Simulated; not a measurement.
Results of a calculation; reference values are marked as such.
The gold ion Au2+, 77 electrons, occupied as [Xe] 4f14 5d8 6s1 (not the ground configuration).

Level of theory: non-relativistic Kohn-Sham, PBE, spin-polarised, spherical densities, point nucleus; open shells are filled with parallel spins first (spin-orbit coupling, left out, can overturn this in heavy ions); relativity is left out, which matters for an element this heavy (a radial shooting solver on a logarithmic mesh with Libxc functionals).

Energy parts (eV):
total: -486206.49
kinetic: 486089.71
electron-nucleus: -1156151.73
Hartree: 193134.58
exchange-correlation: -9279.06

Orbitals (lengths in bohr, moments of r in powers of bohr; r(max) is where P^2 peaks):
\begin{tabular}{lrrrrrr}
orbital & occ. & eigenvalue (eV) & <1/r> & <r^4> & r(max) & <r> \\ \hline
1s up & 1 & -73099.21 & 78.45 & 6.068e-07 & 0.01272 & 0.01916 \\
1s down & 1 & -73099.20 & 78.45 & 6.068e-07 & 0.01272 & 0.01916 \\
2s up & 1 & -12220.54 & 18.46 & 0.00009769 & 0.06913 & 0.08072 \\
2s down & 1 & -12220.35 & 18.46 & 0.00009769 & 0.06913 & 0.08072 \\
2p up & 3 & -11749.70 & 18.50 & 0.00006118 & 0.05362 & 0.06821 \\
2p down & 3 & -11749.56 & 18.50 & 0.00006118 & 0.05362 & 0.06821 \\
3s up & 1 & -2880.005 & 7.153 & 0.003323 & 0.1889 & 0.2037 \\
3s down & 1 & -2879.923 & 7.153 & 0.003323 & 0.1889 & 0.2037 \\
3p up & 3 & -2658.084 & 7.108 & 0.002939 & 0.1777 & 0.1941 \\
3p down & 3 & -2658.000 & 7.108 & 0.002938 & 0.1777 & 0.1941 \\
3d up & 5 & -2244.119 & 7.039 & 0.001957 & 0.1396 & 0.1695 \\
3d down & 5 & -2243.989 & 7.039 & 0.001957 & 0.1396 & 0.1695 \\
4s up & 1 & -628.0112 & 3.126 & 0.07389 & 0.4214 & 0.4487 \\
4s down & 1 & -627.8560 & 3.126 & 0.07385 & 0.4214 & 0.4486 \\
4p up & 3 & -532.2804 & 3.039 & 0.07975 & 0.4206 & 0.4528 \\
4p down & 3 & -532.1143 & 3.039 & 0.07968 & 0.4206 & 0.4528 \\
4d up & 5 & -356.3194 & 2.856 & 0.09485 & 0.4132 & 0.4609 \\
4d down & 5 & -356.1198 & 2.856 & 0.09467 & 0.4133 & 0.4608 \\
4f up & 7 & -120.6158 & 2.508 & 0.1641 & 0.3703 & 0.4868 \\
4f down & 7 & -120.3546 & 2.511 & 0.1624 & 0.3702 & 0.4861 \\
5s up & 1 & -110.6275 & 1.297 & 1.989 & 0.9350 & 1.022 \\
5s down & 1 & -109.3017 & 1.301 & 1.970 & 0.9334 & 1.020 \\
5p up & 3 & -80.1328 & 1.187 & 2.875 & 0.9907 & 1.108 \\
5p down & 3 & -78.6933 & 1.191 & 2.843 & 0.9887 & 1.105 \\
5d up & 5 & -32.3842 & 0.9058 & 9.814 & 1.179 & 1.436 \\
5d down & 3 & -30.7125 & 0.9093 & 9.828 & 1.175 & 1.433 \\
6s up & 1 & -21.7710 & 0.4819 & 85.99 & 2.325 & 2.615 \\
6s down & 0 & -20.2525 & 0.4757 & 89.76 & 2.345 & 2.643 \\
\end{tabular}

The highest occupied level is 6s up at -21.771 eV. Virial ratio -V/T = 2.00024. Spin moment in Bohr magnetons: 3. The density falls to 0.001 e/bohr^3 at r = 3.82 bohr. The spin density at the nucleus is 23.08 e/bohr^3 (1s 0.03, 2s -0.14, 3s -0.11, 4s 0.18, 5s -1.43, 6s 24.55).

Cost: the calculation behind this took 0.24 s of wall time on one thread (processor not recorded).
